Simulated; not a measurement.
Lr V, configuration [Rn] 5f13. Calculated with a radial shooting solver on a logarithmic mesh with Libxc functionals: Dirac Kohn-Sham, BLYP, spin-unpolarised, spherical densities, finite nucleus; open shells fill j = l - 1/2 first; Fermi nuclear charge, rms radius 5.95 fm (estimated from 0.836 A^(1/3) + 0.57 fm).

Normalised radial functions P(r) = r R(r) (large component), r in bohr:

r	5d5/2	6p1/2	6p3/2
0.001674	0.0001	0.0351	0.0049
0.001965	0.0002	0.0403	0.0065
0.002287	0.0003	0.0460	0.0085
0.002663	0.0004	0.0526	0.0110
0.0031	0.0007	0.0602	0.0142
0.003638	0.0011	0.0695	0.0186
0.004235	0.0016	0.0797	0.0238
0.00493	0.0024	0.0912	0.0304
0.005786	0.0038	0.1050	0.0391
0.006736	0.0057	0.1195	0.0491
0.007841	0.0085	0.1354	0.0613
0.009129	0.0127	0.1522	0.0756
0.01071	0.0191	0.1702	0.0929
0.01247	0.0280	0.1864	0.1114
0.01452	0.0407	0.2001	0.1310
0.01704	0.0595	0.2096	0.1515
0.01983	0.0843	0.2110	0.1690
0.02309	0.1175	0.2017	0.1816
0.02688	0.1609	0.1782	0.1860
0.03155	0.2188	0.1351	0.1771
0.03672	0.2855	0.0750	0.1517
0.04275	0.3613	-0.0021	0.1069
0.05017	0.4446	-0.0954	0.0384
0.05841	0.5165	-0.1837	-0.0426
0.06799	0.5657	-0.2547	-0.1290
0.07916	0.5726	-0.2884	-0.2045
0.09289	0.5112	-0.2627	-0.2494
0.1081	0.3709	-0.1699	-0.2383
0.1259	0.1484	-0.0178	-0.1630
0.1477	-0.1529	0.1726	-0.0207
0.172	-0.4534	0.3284	0.1437
0.2002	-0.6961	0.3991	0.2860
0.2331	-0.8030	0.3396	0.3495
0.2735	-0.7036	0.1315	0.2865
0.3184	-0.3940	-0.1526	0.1024
0.3707	0.0758	-0.4227	-0.1520
0.435	0.6291	-0.5722	-0.3969
0.5065	1.0776	-0.5076	-0.5076
0.5896	1.3438	-0.2376	-0.4376
0.6864	1.3842	0.1646	-0.1912
0.8055	1.2165	0.6006	0.1838
0.9377	0.9414	0.9106	0.5457
1.092	0.6439	1.0541	0.8210
1.281	0.3778	1.0215	0.9598
1.491	0.1993	0.8613	0.9417
1.736	0.0914	0.6405	0.8096
2.021	0.0358	0.4202	0.6157
2.372	0.0110	0.2337	0.4038
2.761	0.0029	0.1154	0.2365
3.215	0.0006	0.0483	0.1195
3.772	0.0001	0.0157	0.0482
4.392	0.0000	0.0042	0.0165
5.112	0.0000	0.0009	0.0045
5.952	0.0000	0.0001	0.0009
6.984	0.0000	0.0000	0.0001
8.131	0.0000	0.0000	0.0000

5d5/2: eigenvalue -194.18 eV, 2 radial nodes at r = 0.137, 0.362 bohr, <r> = 0.713 bohr, 90 % of the charge inside 1.03 bohr. 6p1/2: eigenvalue -85.746 eV, 4 radial nodes at r = 0.0426, 0.128, 0.294, 0.647 bohr, <r> = 1.27 bohr, 90 % of the charge inside 1.82 bohr. 6p3/2: eigenvalue -65.806 eV, 4 radial nodes at r = 0.0541, 0.151, 0.339, 0.747 bohr, <r> = 1.51 bohr, 90 % of the charge inside 2.17 bohr.

Time and hardware: the calculation behind this took 0.22 s of wall time on one thread (processor not recorded).
